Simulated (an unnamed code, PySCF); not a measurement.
germyloxygermane (Ge2H6O), SMILES [GeH3][O][GeH3].

Geometry optimised at r2SCAN-D4/def2-SVP.

Vertical ionisation energy (IE) and electron affinity (EA) in eV. Rows of orbital energies are one-electron estimates. Where ΔSCF, EOM or ADC give a negative EA the extra electron is unbound and the value depends on the basis.

```
level                                                                    IE     EA
--------------------------------------------------------------------  -----  -----
−ε(HOMO), −ε(LUMO), CAM-B3LYP/def2-TZVP (PySCF)                        9.58  -0.75
−ε(HOMO), −ε(LUMO), PBE/def2-TZVP (PySCF)                              6.70   1.14
ΔSCF, PBE0/def2-TZVPD (unnamed code), final states of multiplicity 2 and 2  10.14  -0.88
ΔSCF, PBE/def2-TZVPD (unnamed code), final states of multiplicity 2 and 2    9.80  -0.68
```

Problem. What vertical singlet–triplet gap does ΔSCF give with PBE0/def2-TZVPD (unnamed code) and with PBE/def2-TZVPD (unnamed code)? (Estimate from the structure and the level; the computed values follow.)

Solution. 5.81 and 5.39 eV (triplet above singlet where positive).
